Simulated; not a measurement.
`COB(F)F` + HCl → `COB(F)Cl` + H–F at 700 K and 1 bar (ligand exchange at a B–F bond).

Computed with an electronic-structure code on PBE0-D4/def2-TZVP structures; ΔE is electronic, products minus reactants. CCSD(T)/CBS is the MP2 limit (def2-TZVPP, def2-QZVPP) plus CCSD(T) − MP2 in def2-TZVPP, frozen cores. This one scheme is used for every species. Each species was taken in one conformer, which may not be the lowest.

```tsv
species	CCSD(T)/CBS energy (Eh)	H − E (kJ/mol)	S (J/(mol·K))
`COB(F)F`	-339.57759	197.5	402.1
HCl	-460.38127	38.4	211.8
`COB(F)Cl`	-699.54205	195.4	424.3
H–F	-100.39570	45.2	198.5
```

H − E and S are ideal-gas, rigid-rotor, harmonic terms from PBE0-D4/def2-TZVP, for one conformer and one mirror image of each species. 1 Eh = 2625.50 kJ/mol, R = 8.31446 J/(mol·K).

Q: By hand: ΔE, ΔH, ΔS and ΔG.

A: ΔE = (-699.54205) + (-100.39570) − (-339.57759) − (-460.38127) = 0.02111 Eh = 55.4 kJ/mol. Δ(H − E) = 195.4 + 45.2 − 197.5 − 38.4 = 4.7, so ΔH = 60.1 kJ/mol. ΔS = 424.3 + 198.5 − 402.1 − 211.8 = 8.9 J/(mol·K). ΔG = 60.1 − 700 × (8.9)/1000 = 53.9 kJ/mol.

Q: By hand: the equilibrium constant, and the temperature at which ΔG would vanish if ΔH and ΔS stayed fixed.

A: log₁₀ K = −ΔG/(RT ln 10) = -4.0. ΔG = 0 at ΔH/ΔS = 6753 K, far beyond where these terms or the molecules hold.

The number of gas molecules stays the same, so ΔS is small and ΔH decides. A doubt of 5 kJ/mol in ΔE shifts log₁₀ K by 0.4 here. Other conformers and mirror images would add mixing entropy, several J/(mol·K) or more a flexible species. Modes under 60 cm⁻¹, often nearly free rotors, make the harmonic entropy too high. These are equilibria of isolated gas molecules and say nothing of rates. Largest T1 diagnostic: 0.012 (customary marks: 0.02 for closed shells, 0.045 for open ones).

Wall times of runs on species here (2 to 8 atoms): CCSD(T)/def2-QZVPP single point (2 runs), 0.75 to 0.95 s each; PBE0-D4/def2-TZVPP single point (4 runs), 0.15 to 2.8 s each; PBE0-D4/def2-TZVP relaxation (4 runs), 0.65 to 45 s each; MP2/def2-QZVPP single point (2 runs), 21 to 25 s each; CCSD(T)/def2-TZVPP single point (4 runs), 0.25 s to 1.9 min each; PBE0-D4/def2-TZVP vibrational analysis (4 runs), 1.2 s to 1.9 min each. They ran on 2 threads (processor not recorded). The program was a development build.
